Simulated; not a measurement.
Results of a calculation; reference values are marked as such.
Species: Cn. Configuration: [Rn] 5f14 6d10 7s1 7p1 (a chosen configuration; the ground configuration is not known). Level of theory: scalar-relativistic Kohn-Sham, LDA (Slater exchange, Perdew-Wang correlation), spin-polarised, spherical densities, point nucleus; open shells are filled with parallel spins first (spin-orbit coupling, left out, can overturn this in heavy ions) (a radial shooting solver on a logarithmic mesh with Libxc functionals).

Unscreened Slater integrals over Kohn-Sham orbitals (hartree). They are taken over the spin-up orbitals.

| integral | value |
|---|---|
| F0(7p,7p) | 0.22218 |
| F2(7p,7p) | 0.11631 |
| F0(7p,6d) | 0.27999 |
| F2(7p,6d) | 0.085899 |
| G1(7p,6d) | 0.044134 |
| G3(7p,6d) | 0.032578 |
| F0(7p,7s) | 0.26787 |
| G1(7p,7s) | 0.11678 |
| F0(7p,6p) | 0.28872 |
| F2(7p,6p) | 0.053793 |
| G0(7p,6p) | 0.0073464 |
| G2(7p,6p) | 0.010103 |
| F0(6d,6d) | 0.52336 |
| F2(6d,6d) | 0.27430 |
| F4(6d,6d) | 0.18243 |
| F0(6d,7s) | 0.42673 |
| G2(6d,7s) | 0.15301 |
| F0(6d,6p) | 0.60964 |
| F2(6d,6p) | 0.29350 |
| G1(6d,6p) | 0.32593 |
| G3(6d,6p) | 0.20492 |
| F0(7s,7s) | 0.37823 |
| F0(7s,6p) | 0.46243 |
| G1(7s,6p) | 0.053069 |
| F0(6p,6p) | 0.77117 |
| F2(6p,6p) | 0.42217 |

Derived for the open shells (J is the average intra-shell exchange parameter used in DFT+U). 7p: J = F2/5 = 0.02326 hartree.

The calculation behind this needed 0.48 s of wall time on one thread (processor not recorded).
